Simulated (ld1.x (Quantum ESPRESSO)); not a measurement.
**Cutoff test, zirconium, ultrasoft**

zirconium (Zr), ultrasoft, made with ld1.x (Quantum ESPRESSO) 7.5 (LDA (PZ), scalar-relativistic). Core [Ar] 3d10, reference 4s2 4p6 4d2 5s1.5 5p0 (charge +0.5). Waves: 4s (bound): rcut 1.55, rcutus 1.85 bohr; 5s (bound): rcut 1.55, rcutus 1.85 bohr; 4p (bound): rcut 1.80, rcutus 1.95 bohr; 5p (bound, empty): rcut 1.80, rcutus 1.95 bohr; 4d (bound): rcut 3.10, rcutus 3.30 bohr; 4d channel at 0.85 Ry: rcut 3.10, rcutus 3.30 bohr. Local part: all-electron potential smoothed inside 3.00 bohr (lloc = -1). Core correction: Bessel-smoothed model core inside 0.95 bohr. Augmentation charge: PSQ, inside the norm-conserving radii.

The pseudo-atom Hamiltonian at the reference potential is diagonalised in spherical Bessel functions j_l(qr) that vanish at 20 bohr, with q² up to the cutoff. All-electron valence levels (Ry): 4s -4.2435, 5s -0.5383, 4p -2.6257, 5p -0.2866, 4d -0.5021.

How do the lowest levels (Ry) of each channel move with the cutoff, and are there ghosts?

```csv
cutoff (Ry),s #1,s #2,s #3,p #1,p #2,d #1,d #2,f #1,f #2,Σ f·Δε (mRy)
8,-4.1665,-0.5013,-0.0917,-2.4102,-0.2449,-0.5005,-0.0473,0.0237,0.1201,1506.4
10,-4.2125,-0.5143,-0.0942,-2.5163,-0.2557,-0.5019,-0.0474,0.0237,0.1201,755.4
12,-4.2333,-0.5234,-0.0960,-2.5745,-0.2634,-0.5020,-0.0474,0.0237,0.1201,350.7
15,-4.2409,-0.5298,-0.0972,-2.6127,-0.2719,-0.5021,-0.0474,0.0237,0.1201,96.5
18,-4.2431,-0.5353,-0.0983,-2.6217,-0.2766,-0.5021,-0.0474,0.0237,0.1201,30.0
21,-4.2432,-0.5370,-0.0986,-2.6247,-0.2806,-0.5021,-0.0474,0.0237,0.1201,9.0
25,-4.2432,-0.5379,-0.0988,-2.6253,-0.2847,-0.5021,-0.0474,0.0237,0.1201,4.1
30,-4.2434,-0.5383,-0.0989,-2.6254,-0.2863,-0.5021,-0.0474,0.0237,0.1201,2.6
35,-4.2435,-0.5383,-0.0989,-2.6256,-0.2865,-0.5021,-0.0474,0.0237,0.1201,0.9
40,-4.2435,-0.5383,-0.0989,-2.6257,-0.2865,-0.5021,-0.0474,0.0237,0.1201,0.5
45,-4.2435,-0.5383,-0.0989,-2.6257,-0.2865,-0.5021,-0.0474,0.0237,0.1201,0.4
400,-4.2435,-0.5384,-0.0989,-2.6257,-0.2866,-0.5022,-0.0474,0.0237,0.1201,0.0
```

Result: no extra level below or beside the all-electron valence levels (s, p, d, f tested); 10 mRy is reached at 21 Ry and 1 mRy at 35 Ry.

Test run stopped at test 1 of 9 (negative rho).

Run time: the run behind this took 1.2 s of wall time on one thread (processor not recorded).
